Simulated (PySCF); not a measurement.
# Steps of a relaxation of Ra(CN)2

Ra(CN)2 (singlet). PySCF 2.14.0, RKS TPSS, Ra CRENBL with ECP78, C def2-SVP, N def2-SVP; non-relativistic Hamiltonian with scalar-relativistic core potentials where named; density fitting; no spin-orbit coupling. Origin of the start: displaced along the imaginary mode. Columns: position (Å) and force (eV/Å). Energies are counted from the last step; some of the 31 steps are shown. Forces carry noise of the integration grid, about 0.01 to 0.03 eV/Å.

Run from Python with OMP_NUM_THREADS=2. Where DIIS fails, smearing, a level shift and second-order steps follow.
It took 91 s on 2 threads of Arm Neoverse V1, with other jobs on the host, from the converged density of the start.

```xyz
5
step 0  E = 0.334 eV
Ra   -0.0107   -0.0222    0.0000    -0.05   -0.12    0.00
C     0.1088    0.2251    2.8233    -0.25   -0.52    2.67
N    -0.0067   -0.0139    4.0034     0.28    0.58   -2.86
C     0.1088    0.2251   -2.8233    -0.25   -0.52   -2.67
N    -0.0067   -0.0139   -4.0034     0.28    0.58    2.86
```

```xyz
5
step 10  E = 0.049 eV
Ra   -0.3511   -0.7259    0.0000     0.09    0.18    0.00
C     0.1479    0.3058    2.5503    -0.06   -0.12   -0.37
N     0.1245    0.2573    3.7282     0.01    0.03    0.07
C     0.1479    0.3058   -2.5503    -0.06   -0.12    0.37
N     0.1245    0.2573   -3.7282     0.01    0.03   -0.07
```

```xyz
5
step 20  E = 0.006 eV
Ra   -0.4618   -0.9550    0.0000     0.01    0.02    0.00
C     0.1168    0.2416    2.3971    -0.02   -0.03    0.00
N     0.2109    0.4360    3.5568     0.01    0.02   -0.01
C     0.1168    0.2416   -2.3971    -0.02   -0.03    0.00
N     0.2109    0.4360   -3.5568     0.01    0.02    0.01
```

Task: Where does the relaxation end?

Result: It converges at step 30 in C2v:
```xyz
5
step 30  E = 0
Ra   -0.5236   -1.0828    0.0000
C     0.0842    0.1740    2.3570
N     0.2744    0.5675    3.4523
C     0.0842    0.1740   -2.3570
N     0.2744    0.5675   -3.4523
```

Task: How did the contacts change?

Result: 
```json
{"contact": "Ra1–C2 (CN)", "start (Å)": "2.837", "end (Å)": "2.739"}
{"contact": "Ra1–C4 (CN)", "start (Å)": "2.837", "end (Å)": "2.739"}
```


No frequency check is given that shows the relaxed geometry to be a minimum.
